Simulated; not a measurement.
Results of a calculation; reference values are marked as such.
All-electron atom: B+ in [He] 2s2.

Code: a radial shooting solver on a logarithmic mesh with Libxc functionals. Model: scalar-relativistic Kohn-Sham, LB94 model potential, spin-polarised, spherical densities, finite nucleus; Fermi nuclear charge, rms radius 2.406 fm.

Energy parts (hartree):
part                 energy
kinetic            24.34166
electron-nucleus  -54.74396
Hartree             9.66010
(The LB94 potential has no energy functional, so no total or exchange-correlation energy is given.)

Orbitals (lengths in bohr, moments of r in powers of bohr; <r^-3> diverges for s and p1/2):
\begin{tabular}{lrrrr}
orbital & occ. & eigenvalue (hartree) & <r^4> & <r^-3> \\ \hline
1s & 2 & -7.81703 & 0.05322 & - \\
2s & 2 & -0.88461 & 25.63 & - \\
2p & 0 & -0.68308 & 31.28 & 1.487 \\
3s & 0 & -0.30436 & 980.6 & - \\
3d & 0 & -0.22097 & 1226 & 0.02676 \\
\end{tabular}

The highest occupied level is 2s at -24.072 eV. The electron density at the nucleus is 73.67 e/bohr^3 (large components only). Summed over all electrons, <r^2> = 7.840 bohr^2, which gives a Langevin (diamagnetic) susceptibility term of -6.21 x 10^-6 cm^3/mol. The density falls to 0.001 e/bohr^3 at r = 3.35 bohr.

Time and hardware: the calculation behind this took 0.96 s of wall time on one thread (processor not recorded).
